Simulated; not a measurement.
Program: an electronic-structure code. Geometries: PBE0-D4/def2-TZVP. ΔE: electronic, gas phase. CCSD(T)/CBS is the MP2 limit (def2-TZVPP, def2-QZVPP) plus CCSD(T) − MP2 in def2-TZVPP, frozen cores. Functionals use def2-TZVPP. For Ge outer-core shells are correlated without core-valence functions, which leaves a few kJ/mol of doubt a bond. Scalar relativity is left out up to krypton. Each species was taken in one conformer, which may not be the lowest.

Reaction (formal exchange of groups at a Ge–C bond): `[CH3][GeH2][CH]=O` + `C[S][AlH][Cl]` → `[CH3][GeH2][AlH][Cl]` + `CSC=O`

| level | ΔE (kJ/mol) |
| --- | --- |
| r2SCAN-D4 | 25.8 |
| ωB97X-V | 37.7 |
| ωB97M-V | 40.1 |
| PBE0 | 26.2 |
| HF/def2-TZVPP | 53.4 |
| MP2/def2-QZVPP | 40.9 |
| HF/CBS(def2) | 53.4 |
| CCSD/CBS(def2) | 44.0 |

Problem. What does CCSD(T)/CBS give? (Best estimate.)

Solution. The calculation gave: +40.4 kJ/mol. The listed levels differ from it by -14.6, -2.7, -0.3, -14.2, 13.0, 0.5, 13.0, 3.6 kJ/mol.

Largest T1 diagnostic among the species: 0.016.

In def2-TZVPP, CCSD(T) changes the Hartree–Fock value by −12.1 kJ/mol (the triples alone add −3.7 kJ/mol) and MP2 changes it by −12.0 kJ/mol. From PBE to PBE0 (25 % exact exchange), in def2-TZVPP and without D4, ΔE moves by +7.9 kJ/mol.

CCSD(T)/CBS has its own doubt, a few kJ/mol and more with outer-core shells, so smaller differences from it don't rank the levels.

Wall times of runs on species here (8 to 10 atoms): PBE0-D4/def2-TZVPP single point (4 runs), 2.6 to 4.2 s each on 2 to 4 threads; PBE0-D4/def2-TZVP vibrational analysis (2 runs), 93 s to 1.8 min each on 2 threads. They ran on Arm Neoverse V1 or Intel Xeon Platinum 8259CL (where recorded). Some hosts were shared with other jobs. The program was a development build.
